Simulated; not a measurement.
CH$_{6}$AlFSi, SMILES `F[CH]([AlH2])[SiH3]`. The species carries charge 0 and has multiplicity 1.

Z-matrix (Å, degrees):
```
C
Al 1 1.978
Si 1 1.890 2 114.1
F 1 1.412 2 110.8 3 123.4
H 1 1.101 2 108.9 3 -118.7
H 2 1.587 1 117.4 3 62.1
H 2 1.582 1 119.9 3 -117.0
H 3 1.488 1 107.5 2 -62.8
H 3 1.488 1 110.3 2 55.6
H 3 1.486 1 111.5 2 176.6
```

Task: What are the harmonic wavenumbers in cm⁻¹ at PBE0-D4/def2-TZVP (finite differences of forces, unscaled)? (An estimate is asked.)

Result: The calculation gave: 105, 115, 141, 215, 232, 463, 495, 533, 619, 692, 764, 805, 915, 931, 950, 969, 1017, 1270, 1924, 1948, 2216, 2221, 2231, 3005.

Task: Is this a minimum?

Result: Yes, all 24 modes are real.

Task: Give the ideal-gas thermochemistry at 298.15 K and 1 bar (rigid rotor, harmonic oscillator; point group C1, symmetry number 1).

Result: Zero-point energy 148.2 kJ/mol; H(298) − E = 169.9 kJ/mol; entropy 348.0 J/(mol·K), of which translation 165.3, rotation 111.7, vibration 71.0; G(298) − E = 66.1 kJ/mol.

Wall-clock times of runs on this molecule (10 atoms): PBE0-D4/def2-TZVP relaxation, 43 s; PBE0-D4/def2-TZVP vibrational analysis, 3 min. They ran on 2 threads of Arm Neoverse V1. The hosts were shared, and the program was a development build.
